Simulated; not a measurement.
Ce I, 58 electrons, occupied as [Kr] 4d10 4f1.5 5s2 5p5.5 5d1 6s2 (fractional occupations, a model configuration).

All-electron calculation, Dirac Kohn-Sham, XLYP, spin-unpolarised, spherical densities, finite nucleus; open shells fill j = l - 1/2 first; Fermi nuclear charge, rms radius 4.8771 fm. Program: a radial shooting solver on a logarithmic mesh with Libxc functionals.

Energy parts (hartree):
total: -8865.8733
kinetic: 9511.4211
electron-nucleus: -21597.2871
Hartree: 3431.5746
exchange-correlation: -211.5819

Orbitals (lengths in bohr, moments of r in powers of bohr; r(max) is where P^2 peaks):
1s1/2: occ. 2; eigenvalue (hartree) -1478.712; <r^2> 0.0008207; <r> 0.02457; r(max) 0.01574
2s1/2: occ. 2; eigenvalue (hartree) -236.5901; <r^2> 0.01300; <r> 0.1047; r(max) 0.08921
2p1/2: occ. 2; eigenvalue (hartree) -223.3960; <r^2> 0.009531; <r> 0.08793; r(max) 0.06797
2p3/2: occ. 4; eigenvalue (hartree) -206.9740; <r^2> 0.01079; <r> 0.09414; r(max) 0.07322
3s1/2: occ. 2; eigenvalue (hartree) -50.84438; <r^2> 0.08863; <r> 0.2783; r(max) 0.2548
3p1/2: occ. 2; eigenvalue (hartree) -45.25327; <r^2> 0.08352; <r> 0.2681; r(max) 0.2415
3p3/2: occ. 4; eigenvalue (hartree) -42.02639; <r^2> 0.09106; <r> 0.2802; r(max) 0.2529
3d3/2: occ. 4; eigenvalue (hartree) -32.24361; <r^2> 0.07455; <r> 0.2513; r(max) 0.2033
3d5/2: occ. 6; eigenvalue (hartree) -31.55042; <r^2> 0.07669; <r> 0.2551; r(max) 0.2065
4s1/2: occ. 2; eigenvalue (hartree) -10.20441; <r^2> 0.4595; <r> 0.6380; r(max) 0.5935
4p1/2: occ. 2; eigenvalue (hartree) -8.12978; <r^2> 0.4912; <r> 0.6571; r(max) 0.6029
4p3/2: occ. 4; eigenvalue (hartree) -7.43843; <r^2> 0.5330; <r> 0.6846; r(max) 0.6274
4d3/2: occ. 4; eigenvalue (hartree) -4.03405; <r^2> 0.6380; <r> 0.7415; r(max) 0.6487
4d5/2: occ. 6; eigenvalue (hartree) -3.91344; <r^2> 0.6550; <r> 0.7513; r(max) 0.6567
4f5/2: occ. 1.5; eigenvalue (hartree) -0.13843; <r^2> 1.815; <r> 1.154; r(max) 0.7145
4f7/2: occ. 0; eigenvalue (hartree) -0.12697; <r^2> 1.875; <r> 1.170; r(max) 0.7196
5s1/2: occ. 2; eigenvalue (hartree) -1.45665; <r^2> 2.621; <r> 1.527; r(max) 1.377
5p1/2: occ. 2; eigenvalue (hartree) -0.89610; <r^2> 3.352; <r> 1.719; r(max) 1.507
5p3/2: occ. 3.5; eigenvalue (hartree) -0.79704; <r^2> 3.693; <r> 1.804; r(max) 1.576
5d3/2: occ. 1; eigenvalue (hartree) -0.10667; <r^2> 10.73; <r> 2.975; r(max) 2.191
5d5/2: occ. 0; eigenvalue (hartree) -0.09966; <r^2> 11.30; <r> 3.049; r(max) 2.233
6s1/2: occ. 2; eigenvalue (hartree) -0.13179; <r^2> 21.78; <r> 4.376; r(max) 3.722

The highest occupied level is 5d3/2 at -2.903 eV. The configuration is held as typed, so some empty levels lie below it. The electron density at the nucleus is 3.832e+05 e/bohr^3.

Time and hardware: the calculation behind this took 0.17 s of wall time on one thread (processor not recorded).
